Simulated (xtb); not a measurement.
C₄H₁₂N₂Sb, doublet, from a rough starting geometry (the spin is typed, not shown lowest); GFN2-xTB run with xtb.

xtb was given this input:
```
$ xtb mol.xyz --gfn 2 --uhf 1 --opt vtight --json

# file mol.xyz
19

Sb     0.42025235    -0.19291063     1.51253433
N     -0.30829611     1.51850397     0.63932121
C     -0.52429467     1.50811897    -0.75316354
C     -0.03597951     2.75150386     1.21459010
H     -1.41652737     2.22395159    -1.04883647
H      0.36771955     1.91627390    -1.29852557
H     -0.85728051     0.50554884    -1.13042288
H      0.95705773     3.20529222     0.76462985
H     -0.81521698     3.48537037     1.02720809
H      0.15509355     2.68506932     2.27427547
N     -0.03201058    -1.47502823    -0.08604035
C     -0.57045423    -2.68817980     0.31836167
C      1.08815218    -1.60375154    -0.89963174
H     -1.00618127    -3.15473351    -0.57386651
H      0.13762418    -3.38476702     0.69738602
H     -1.35973582    -2.56298308     1.05809937
H      1.83848878    -2.27895202    -0.58703538
H      0.69668777    -2.01053835    -1.91128240
H      1.45198074    -0.62582562    -1.17397431
```

It wrote (shortened):

```
   ID    Z sym.   atoms
    1   51 Sb     1
    2    7 N      2, 11
    3    6 C      3, 4, 12, 13
    4    1 H      5-10, 14-19

           -------------------------------------------------
          |                Calculation Setup                |
           -------------------------------------------------

           -------------------------------------------------
          |                 G F N 2 - x T B                 |
           -------------------------------------------------

          ...................................................
          :                      SETUP                      :
          :.................................................:
          :  # basis functions                  46          :
          :  # atomic orbitals                  45          :
          :  # shells                           27          :
          :  # electrons                        43          :
          :  max. iterations                   250          :
          :  Hamiltonian                  GFN2-xTB          :
          :  restarted?                      false          :
          :  GBSA solvation                  false          :
          :  PC potential                    false          :
          :  electronic temp.          300.0000000     K    :
          :  accuracy                    1.0000000          :
          :  -> integral cutoff          0.2500000E+02      :
          :  -> integral neglect         0.1000000E-07      :
          :  -> SCF convergence          0.1000000E-05 Eh   :
          :  -> wf. convergence          0.1000000E-03 e    :
          :  Broyden damping             0.4000000          :
          :  net charge                          0          :
          :  unpaired electrons                  1          :
          ...................................................

 iter      E             dE          RMSdq      gap      omega  full diag
   1    -22.7920864 -0.227921E+02  0.518E+00    2.58       0.0  T
   2    -22.8647955 -0.727091E-01  0.734E+00    2.44       1.0  T
   3    -22.8857574 -0.209619E-01  0.664E+00    2.47       1.0  T
   4    -22.9122342 -0.264768E-01  0.211E+00    2.50       1.0  T
   5    -22.9577005 -0.454662E-01  0.713E-01    2.64       1.0  T
   6    -22.9627416 -0.504110E-02  0.319E-01    2.64       1.0  T
   7    -22.9629144 -0.172862E-03  0.170E-01    2.65       1.0  T
   8    -22.9629172 -0.274629E-05  0.871E-02    2.66       1.0  T
   9    -22.9628957  0.214595E-04  0.538E-02    2.66       1.0  T
  10    -22.9629180 -0.223214E-04  0.210E-02    2.66       1.1  T
  11    -22.9629192 -0.117233E-05  0.126E-02    2.66       1.8  T
  12    -22.9629202 -0.101460E-05  0.225E-03    2.66      10.2  T
  13    -22.9629202 -0.118434E-07  0.857E-04    2.66      26.8  T
  14    -22.9629202 -0.160497E-08  0.390E-04    2.66      58.9  T

   *** convergence criteria satisfied after 14 iterations ***

         :::::::::::::::::::::::::::::::::::::::::::::::::::::
         ::                     SUMMARY                     ::
         :::::::::::::::::::::::::::::::::::::::::::::::::::::
         :: total energy             -22.705986615164 Eh    ::
         :: gradient norm              0.142310800610 Eh/a0 ::
         :: HOMO-LUMO gap              2.655395141250 eV    ::
         ::.................................................::
         :: SCC energy               -22.962875572342 Eh    ::
         :: -> isotropic ES            0.027599807280 Eh    ::
         :: -> anisotropic ES          0.003616364263 Eh    ::
         :: -> anisotropic XC          0.014107325626 Eh    ::
         :: -> dispersion             -0.014754542345 Eh    ::
         :: repulsion energy           0.256888957177 Eh    ::
         :: add. restraining           0.000000000000 Eh    ::
         :: total charge               0.000000000000 e     ::
         :::::::::::::::::::::::::::::::::::::::::::::::::::::

      -----------------------------------------------------------
     |                   =====================                   |
     |                        A N C O P T                        |
     |                   =====================                   |
     |               Approximate Normal Coordinate               |
     |                Rational Function Optimizer                |
      -----------------------------------------------------------
      -----------------------------------------------------------
     |                   =====================                   |
     |                        A N C O P T                        |
     |                   =====================                   |
     |               Approximate Normal Coordinate               |
     |                Rational Function Optimizer                |
      -----------------------------------------------------------

          ...................................................
          :                      SETUP                      :
          :.................................................:
          :   optimization level         verytight          :
          :   max. optcycles                   380          :
          :   ANC micro-cycles                  20          :
          :   degrees of freedom                51          :
          :.................................................:
          :   RF solver                   davidson          :
          :   write xtbopt.log                true          :
          :   linear?                        false          :
          :   energy convergence         0.1000000E-06 Eh   :
          :   grad. convergence          0.2000000E-03 Eh/α :
          :   maxmium RF displ.          1.0000000          :
          :   Hlow (freq-cutoff)         0.1000000E-01      :
          :   Hmax (freq-cutoff)         5.0000000          :
          :   S6 in model hess.         20.0000000          :
          ...................................................

[...]
 * total energy  :   -22.7276949 Eh     change       -0.1463672E-05 Eh
 * total energy  :   -22.7276955 Eh     change       -0.5586591E-06 Eh
 * total energy  :   -22.7276958 Eh     change       -0.3243445E-06 Eh
 * total energy  :   -22.7276961 Eh     change       -0.2846530E-06 Eh
 * total energy  :   -22.7276961 Eh     change       -0.4985279E-07 Eh
 * total energy  :   -22.7276963 Eh     change       -0.1939468E-06 Eh
 * total energy  :   -22.7276965 Eh     change       -0.1565018E-06 Eh
 * total energy  :   -22.7276965 Eh     change       -0.1025643E-07 Eh
 * total energy  :   -22.7276966 Eh     change       -0.1144755E-06 Eh
 * total energy  :   -22.7276967 Eh     change       -0.1218767E-06 Eh
 * total energy  :   -22.7276968 Eh     change       -0.1025985E-06 Eh
 * total energy  :   -22.7276969 Eh     change       -0.9564554E-07 Eh
   *** GEOMETRY OPTIMIZATION CONVERGED AFTER 19 ITERATIONS ***
         :: total energy             -22.727696941798 Eh    ::
[...]
      -------------------------------------------------------------
         1        2.0000           -0.7902520             -21.5039
       ...           ...                  ...                  ...
        10        2.0000           -0.5017216             -13.6525
        11        2.0000           -0.4996771             -13.5969
        12        2.0000           -0.4970813             -13.5263
        13        2.0000           -0.4906448             -13.3511
        14        2.0000           -0.4653108             -12.6618
        15        2.0000           -0.4643416             -12.6354
        16        2.0000           -0.4475210             -12.1777
        17        2.0000           -0.4457754             -12.1302
        18        2.0000           -0.4128124             -11.2332
        19        2.0000           -0.4033272             -10.9751
        20        2.0000           -0.3514891              -9.5645
        21        2.0000           -0.3437658              -9.3543
        22        1.0000           -0.2882323              -7.8432 (HOMO)
        23                         -0.1959867              -5.3331 (LUMO)
        24                         -0.1606247              -4.3708
        25                          0.0069713               0.1897
        26                          0.0354107               0.9636
        27                          0.0708953               1.9292
        28                          0.0911494               2.4803
        29                          0.1005051               2.7349
        30                          0.1227131               3.3392
        31                          0.1356192               3.6904
        32                          0.1453561               3.9553
        33                          0.1533531               4.1730
       ...                                ...                  ...
        45                          0.5190792              14.1249
      -------------------------------------------------------------
                  HL-Gap            0.0922456 Eh            2.5101 eV
             Fermi-level           -0.2790543 Eh           -7.5935 eV

     #   Z          covCN         q      C6AA      α(0)
     1  51 Sb       2.006     0.302   397.347    39.013
     2   7 N        2.649    -0.245    26.392     7.630
     3   6 C        3.754    -0.026    21.100     6.550
     4   6 C        3.793    -0.018    20.901     6.510
     5   1 H        0.924     0.030     2.593     2.518
     6   1 H        0.923     0.014     2.831     2.631
     7   1 H        0.925     0.060     2.200     2.319
     8   1 H        0.923     0.016     2.801     2.617
     9   1 H        0.924     0.033     2.547     2.496
    10   1 H        0.925     0.020     2.740     2.589
    11   7 N        2.645    -0.276    27.142     7.738
    12   6 C        3.802    -0.014    20.817     6.496
    13   6 C        3.796    -0.013    20.813     6.496
    14   1 H        0.924     0.029     2.594     2.519
    15   1 H        0.923    -0.000     3.061     2.736
    16   1 H        0.925     0.027     2.628     2.535
    17   1 H        0.923     0.005     2.981     2.700
    18   1 H        0.924     0.027     2.635     2.539
    19   1 H        0.925     0.032     2.563     2.504

 Mol. C6AA /au·bohr⁶  :       4586.807752
 Mol. C8AA /au·bohr⁸  :     174894.413249
 Mol. α(0) /au        :        111.135076

Wiberg/Mayer (AO) data.
largest (>0.10) Wiberg bond orders for each atom

 ---------------------------------------------------------------------------
     #   Z sym  total        # sym  WBO       # sym  WBO       # sym  WBO
 ---------------------------------------------------------------------------
     1  51 Sb   2.276 --     2 N    1.153    11 N    1.046
     2   7 N    3.296 --     1 Sb   1.153     4 C    1.043     3 C    1.039
     3   6 C    3.984 --     2 N    1.039     7 H    0.977     6 H    0.972
                             5 H    0.972
     4   6 C    3.989 --     2 N    1.043    10 H    0.991     8 H    0.975
                             9 H    0.974
     5   1 H    0.999 --     3 C    0.972
     6   1 H    1.000 --     3 C    0.972
     7   1 H    0.996 --     3 C    0.977
     8   1 H    1.000 --     4 C    0.975
     9   1 H    0.999 --     4 C    0.974
    10   1 H    1.000 --     4 C    0.991
    11   7 N    3.203 --     1 Sb   1.046    12 C    1.041    13 C    1.037
    12   6 C    3.990 --    11 N    1.041    16 H    0.987    15 H    0.981
                            14 H    0.974
    13   6 C    3.990 --    11 N    1.037    19 H    0.984    17 H    0.978
                            18 H    0.975
    14   1 H    0.999 --    12 C    0.974
    15   1 H    1.000 --    12 C    0.981
    16   1 H    0.999 --    12 C    0.987
    17   1 H    1.000 --    13 C    0.978
    18   1 H    0.999 --    13 C    0.975
    19   1 H    0.999 --    13 C    0.984
 ---------------------------------------------------------------------------

Topologies differ in total number of bonds
Writing topology from bond orders to xtbtopo.mol

molecular dipole:
                 x           y           z       tot (Debye)
 q only:        0.256       0.064       0.444
   full:        0.446      -0.021       0.055       1.144
molecular quadrupole (traceless):
                xx          xy          yy          xz          yz          zz
 q only:       -0.938       0.415      -2.121       1.186      -0.624       3.060
  q+dip:       -0.339      -0.251       0.732       0.832      -0.983      -0.393
   full:       -2.352      -0.197       2.969       0.755      -0.434      -0.617

optimized geometry written to: xtbopt.xyz

           -------------------------------------------------
          | TOTAL ENERGY              -22.727696941798 Eh   |
          | GRADIENT NORM               0.000058773609 Eh/α |
          | HOMO-LUMO GAP               2.510130766808 eV   |
           -------------------------------------------------

normal termination of xtb
```
